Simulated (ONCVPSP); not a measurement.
## Plane-wave convergence, ONCV potential for Ra

| Quantity | Value |
| --- | --- |
| Element | radium |
| Generator | ONCVPSP 4.0.1 |
| Type | optimised norm-conserving Vanderbilt (ONCV) |
| Functional | PBE |
| Relativity | scalar-relativistic |
| Frozen core | [Xe] 4f14 5d10 |
| Valence charge | 10 |
| Reference configuration | 6s2 6p6 7s1.5 (charge +0.5) |
| Partial waves | 6s+7s: rc 2.75 bohr, ncon 4, nbas 8, qcut 4.2 1/bohr, 2 projectors; 6p: rc 3.15 bohr, ncon 4, nbas 7, qcut 4.8 1/bohr, 2 projectors, debl 3 Ha; d scattering state at 0.03 Ha: rc 2.50 bohr, ncon 4, nbas 8, qcut 4.1 1/bohr, 2 projectors, debl 1.7 Ha |
| Local potential | polynomial inside 2.05 bohr (lpopt 5, dvloc0 0 Ha) |
| Core correction | none |

In the d channel the program set the typed energies aside and used 0.050, 1.750 Ha.

Problem. For each optimised wave give the share of its norm inside rc, the residual kinetic energy above qcut (Ha) and the cutoffs (Ha) for errors of 10, 1, 0.1 and 0.01 mHa per electron.

Solution.

| wave | norm inside rc | residual KE | 10 mHa | 1 mHa | 0.1 mHa | 0.01 mHa |
| --- | --- | --- | --- | --- | --- | --- |
| 6s | 0.962 | 7.8e-06 | 4.1 | 6.2 | 7.4 | 9.5 |
| 7s | 0.091 | 1.3e-05 | 2.0 | 5.9 | 7.5 | 9.8 |
| 6p | 0.919 | 5.2e-08 | 2.5 | 4.1 | 7.1 | 8.7 |
| p projector 2 | 0.191 | 4.6e-05 | 5.6 | 7.7 | 10.5 | 19.6 |
| d projector 1 | 0.088 | 8.3e-06 | 2.0 | 3.0 | 4.9 | 8.4 |
| d projector 2 | 0.142 | 2.6e-04 | 4.0 | 6.5 | 28.3 | 48.4 |

The occupied waves need 6.2 Ha and 7.5 Ha for 1 and 0.1 mHa. Note: no bound ghost flagged; GHOST(+) flagged for s at 52.7 eV, p at 118.3 eV.

The ONCVPSP run behind this took 4.4 s on one thread (processor not recorded).
